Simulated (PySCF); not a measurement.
Species: C4H10N2OSi2.
Bonds: C1–C2, C2–C3 (aromatic), C3–N4 (aromatic), N4–C5 (aromatic), C5–N6 (aromatic), N6–Si7, Si7–O8, O8–Si9, C2–N6 (aromatic). Hydrogens: H10, H11, H12 on C1; H13 on C3; H14 on C5; H15, H16 on Si7; H17, H18, H19 on Si9.

All values: PBE0/pcSseg-1 (PySCF, non-relativistic), on one gas-phase PBE0-D3(BJ)/def2-SVP geometry that isn't relaxed in the solvent. The solvent is an IEF-PCM continuum (Bondi radii, 1.10 Å for H, scaled by 1.2). Specific hydrogen bonds and non-electrostatic terms are outside this model.

Gas phase at PBE0/pcSseg-1: HOMO -6.41 eV, LUMO -0.20 eV, dipole 3.59 D.

Question: What does the continuum do to the energy, the frontier levels and the dipole at PBE0/pcSseg-1 in cyclohexane?

Answer: 
```tsv
solvent	ε	E(solvent) − E(gas) (kcal/mol)	polarisation term (kcal/mol)	distortion of the solute (kcal/mol)	HOMO (eV)	LUMO (eV)	dipole (D)
cyclohexane	2.017	-2.68	-2.89	0.21	-6.46	-0.05	4.06
```

The first energy column is the sum of the next two and covers electrostatics alone.

Question: Which radius a makes the point-dipole formula ΔE = −[(ε − 1)/(2ε + 1)]·μ²/a³ give the value in cyclohexane, with the gas-phase dipole?

Answer: μ = 1.411 au and |ΔE| = 0.00427 Eh give a = 2.41 Å; the farthest nucleus lies 4.78 Å from the centroid of the nuclei, so such a sphere wouldn't even hold the nuclei. The formula assumes a rigid point dipole at the centre of a sphere.

Question: Which Hirshfeld charges (PBE0/pcSseg-1) respond most in cyclohexane (means over atoms taken as equivalent)?

Answer: 
```json
{"atoms": "N4", "environment": "pyridine-type nitrogen", "gas (e)": "-0.213", "solvent (e)": "-0.232", "change": "-0.019"}
{"atoms": "C3", "environment": "aromatic CH next to a ring nitrogen", "gas (e)": "-0.051", "solvent (e)": "-0.058", "change": "-0.007"}
{"atoms": "H14", "environment": "aromatic hydrogen", "gas (e)": "+0.052", "solvent (e)": "+0.056", "change": "+0.004"}
{"atoms": "Si7", "environment": "oxygen-bound silicon", "gas (e)": "+0.463", "solvent (e)": "+0.466", "change": "+0.003"}
{"atoms": "H10/H11/H12", "environment": "methyl hydrogen", "gas (e)": "+0.049", "solvent (e)": "+0.052", "change": "+0.003"}
{"atoms": "N6", "environment": "pyrrole-type nitrogen", "gas (e)": "-0.119", "solvent (e)": "-0.116", "change": "+0.003"}
{"atoms": "C2", "environment": "substituted aromatic carbon", "gas (e)": "+0.018", "solvent (e)": "+0.020", "change": "+0.002"}
{"atoms": "H15/H16", "environment": "Si–H hydrogen", "gas (e)": "-0.074", "solvent (e)": "-0.072", "change": "+0.002"}
```

Question: Which Mayer bond orders change most in cyclohexane?

Answer: 
| bond | length (Å) | gas | solvent | change |
| --- | --- | --- | --- | --- |
| C5–N6 | 1.377 | 1.134 | 1.144 | +0.010 |
| N6–Si7 | 1.774 | 0.786 | 0.777 | -0.009 |
| N4–C5 | 1.303 | 1.642 | 1.635 | -0.007 |
| C2–C3 | 1.374 | 1.579 | 1.583 | +0.004 |
| C3–N4 | 1.369 | 1.327 | 1.323 | -0.004 |
| N6–C2 | 1.390 | 1.054 | 1.058 | +0.004 |
| Si7–H15 | 1.487 | 0.912 | 0.915 | +0.003 |
| C1–C2 | 1.487 | 1.076 | 1.078 | +0.002 |

The run took 42 s wall on one thread of an Arm Neoverse V1 (shared host), and the process peaked at 1.3 GiB of memory. This is the whole shielding run at PBE0/pcSseg-1 in cyclohexane, SCF included.

The values belong to the conformer `[CH3:1][c:2]1[cH:3][n:4][cH:5][n:6]1[SiH2:7][O:8][SiH3:9]`: C5–N6–Si7–O8 -1°.
